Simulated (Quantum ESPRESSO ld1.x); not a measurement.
Values are calculated unless marked as measured or tabulated.
All-electron atom: Am+ in [Rn] 5f6.5 7s1 7p0.5 (fractional occupations, a model configuration). Level of theory: Dirac Kohn-Sham, PBEsol, spin-unpolarised, spherical densities, point nucleus; open shells fill j = l - 1/2 first (ld1.x of Quantum ESPRESSO 7.5).

Radial electron density D(r) = 4 pi r^2 rho(r):

```
   r/bohr * D(r) (the largest magnitude, 183, reaches the edge; | marks zero)
 0.002302 |                     *
 0.003196 |                            *
 0.004437 |                                    *
 0.006159 |                                          *
  0.00855 |                                            *
  0.01187 |                                         *
  0.01648 |                                      *
  0.02287 |                                          *
  0.03175 |                                                   *
  0.04407 |                                                      *
  0.06118 |                                              *
  0.08493 |                                               *
   0.1179 |                                                     *
   0.1637 |                                      *
   0.2272 |                                   *
   0.3154 |                                    *
   0.4379 |                  *
    0.603 |            *
    0.837 |         *
    1.162 |    *
    1.613 |  *
    2.239 |*
    3.108 *
    4.315 *
     5.99 *
    8.316 *
    11.54 *
```

D(r) has 4 maxima, at r = 0.00828, 0.0400, 0.112, 0.278 bohr, and minima at 0.0173, 0.0707, 0.198 bohr, inside which lie 2.09, 10.85, 30.18 electrons.

The run behind this needed 1.2 s (wall time) on one thread (processor not recorded).
